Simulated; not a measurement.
`C[O][Al]([OH])[CH2]Cl` + HBr → `C[O][Al]([OH])[Br]` + `CCl`  (ligand exchange at the Al–C bond)

Gas-phase electronic energies from the program, PBE0-D4/def2-TZVP geometries. CCSD(T)/CBS adds triple-zeta CCSD(T) − MP2 to the extrapolated MP2 energy (def2 sets, frozen cores). This one scheme is used for every species. Functionals use def2-TZVPP. B3LYP here is the variant with VWN-RPA as its local correlation; programs differ in this. For Br outer-core shells are correlated without core-valence functions, which leaves a few kJ/mol of doubt a bond. Scalar relativity is left out up to krypton. Each species was taken in one conformer, which may not be the lowest.

`C[O][Al]([OH])[CH2]Cl`:

Z-matrix (Å, degrees):
```
C
O 1 1.397
H 1 1.095 2 110.1
H 1 1.095 2 110.1 3 -118.9
H 1 1.097 2 112.7 3 120.9
Al 2 1.680 1 135.4 3 -121.1
C 6 1.949 2 121.8 1 6.8
O 6 1.689 2 120.1 1 -172.4
Cl 6 2.856 2 104.2 1 -31.3
H 7 1.089 6 116.2 2 174.6
H 7 1.089 6 118.0 2 42.0
H 8 0.956 6 122.9 2 5.1
```

HBr:

Z-matrix (Å, degrees):
```
Br
H 1 1.420
```

`C[O][Al]([OH])[Br]`:

```xyz
9

C     0.884    0.959    1.112
O     0.714   -0.045    0.151
Al   -0.560   -0.646   -0.740
O    -0.276   -1.908   -1.813
Br   -2.619    0.231   -0.495
H    -0.052    1.481    1.340
H     1.268    0.523    2.039
H     1.610    1.695    0.755
H    -0.970   -2.290   -2.347
```

`CCl`:

```xyz
5

C     0.005    0.128    0.070
Cl   -0.059   -1.424   -0.785
H    -0.747    0.789   -0.352
H     0.997    0.554   -0.058
H    -0.196   -0.047    1.125
```

Q: Is it downhill or uphill in electronic energy at CCSD(T)/CBS, and by how much? (Best estimate.)

A: Computed: Downhill: ΔE = -165.6 kJ/mol.

Q: What do these levels give: PBE-D4, r2SCAN-D4, B3LYP-D4, B3LYP, CCSD/def2-TZVPP, MP2/CBS(def2)? (An estimate is asked.)

A: The calculation gave: PBE-D4 -155.3, r2SCAN-D4 -165.1, B3LYP-D4 -160.8, B3LYP -164.8, CCSD/def2-TZVPP -165.5, MP2/CBS(def2) -171.8 kJ/mol.

Largest T1 diagnostic among the species: 0.012.

From PBE to PBE0 (25 % exact exchange), in def2-TZVPP and without D4, ΔE moves by −7.7 kJ/mol. The D4 term adds +3.9 kJ/mol with B3LYP and +2.5 kJ/mol with PBE0; it sums over pairs of atoms, weighted by their polarisabilities, and B3LYP, whose exchange is more repulsive, gets the larger term. In def2-TZVPP, CCSD(T) changes the Hartree–Fock value by +23.9 kJ/mol (the triples alone add +3.1 kJ/mol) and MP2 changes it by +17.7 kJ/mol.

Wall-clock times of runs on species here (2 to 12 atoms): PBE-D4/def2-TZVPP single point (4 runs), 0.55 to 3.6 s each on 2 to 4 threads, plus one NVIDIA H100 GPU for one of the runs; B3LYP-D4/def2-TZVPP single point (4 runs), 0.55 to 4.7 s each on 2 to 4 threads, plus one NVIDIA H100 GPU for one of the runs; CCSD(T)/def2-TZVPP single point (4 runs), 0.89 s to 1.7 min each on 2 to 4 threads, plus one NVIDIA H100 GPU for one of the runs; PBE0-D4/def2-TZVP relaxation (4 runs), 2.5 to 46 s each on 2 to 4 threads, plus one NVIDIA H100 GPU for one of the runs. They ran on AMD EPYC 7R13 or Intel Xeon at 2.6 GHz (where recorded). Some hosts and some GPUs were shared, so the times are rough. The program was a development build.
